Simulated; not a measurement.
Results of a calculation; reference values are marked as such.
Db2+, configuration [Rn] 5f14 7s1 6f2 (not the ground configuration). Code: a radial shooting solver on a logarithmic mesh with Libxc functionals. Model: scalar-relativistic Kohn-Sham, SOGGA, spin-polarised, spherical densities, point nucleus; open shells are filled with parallel spins first (spin-orbit coupling, left out, can overturn this in heavy ions).

Unscreened Slater integrals over Kohn-Sham orbitals (hartree). They are taken over the spin-up orbitals.

integral       value
F0(6f,6f)    0.20565
F2(6f,6f)    0.11101
F4(6f,6f)   0.073480
F6(6f,6f)   0.054129
F0(6f,7s)    0.24614
G3(6f,7s)   0.069422
F0(6f,5f)    0.26509
F2(6f,5f)   0.028624
F4(6f,5f)  0.0093614
F6(6f,5f)  0.0053288
G0(6f,5f)  0.0058067
G2(6f,5f)  0.0063853
G4(6f,5f)  0.0049653
G6(6f,5f)  0.0038929
F0(6f,6p)    0.26071
F2(6f,6p)   0.051597
G2(6f,6p)   0.011395
G4(6f,6p)  0.0083477
F0(7s,7s)    0.34804
F0(7s,5f)    0.43937
G3(7s,5f)   0.024191
F0(7s,6p)    0.41710
G1(7s,6p)   0.051619
F0(5f,5f)     1.0167
F2(5f,5f)    0.51060
F4(5f,5f)    0.33642
F6(5f,5f)    0.24829
F0(5f,6p)    0.75341
F2(5f,6p)    0.31536
G2(5f,6p)    0.17824
G4(5f,6p)    0.13626
F0(6p,6p)    0.65067
F2(6p,6p)    0.35746

Derived for the open shells (J is the average intra-shell exchange parameter used in DFT+U). 6f: F4/F2 = 0.662, F6/F2 = 0.488, J = (286 F2 + 195 F4 + 250 F6)/6435 = 0.009263 hartree.

Time and hardware: the run behind this took 0.56 s of wall time on one thread (processor not recorded).
